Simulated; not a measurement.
Starting geometry of a relaxation: [BFH]+, multiplicity 3.

```xyz
3

B     -0.0021    -0.0198    -0.0284
F      1.1766     0.0150    -0.0014
H     -1.1745     0.0047     0.0298
```
Charge +1, spin multiplicity 3.

**Question.** What does the optimisation end at, by PBE/6-31G, unrestricted?

**Answer.** After 14 energy evaluations the energy has fallen by 449.7 kJ/mol and it ends as a complex of BF + H (closest contact B1···H3 2.3 Å, total charge +1). Against the intended bonding: No longer counted as bonds: B1–H3 (1.17 → 2.34 Å). The end point (Cs): minimum.

Final geometry:
```xyz
3

B      0.3753    -0.4227    -0.6154
F      1.2201     0.1391     0.1763
H     -1.5954     0.2835     0.4392
```

At this level the state lies 481.1 kJ/mol above the end found at multiplicity 1. At the end point <S²> = 2.00. Which piece holds the charge and spin is not read from the run. Bonds are judged by distance (1.2 times the sum of covalent radii, 1.32 for bridging hydrogen, 1.5 where pieces are held stiffly; atoms across a flat four-ring of two O, N, S or halogen bridges, and doubly bridged s-block atoms, are not joined).
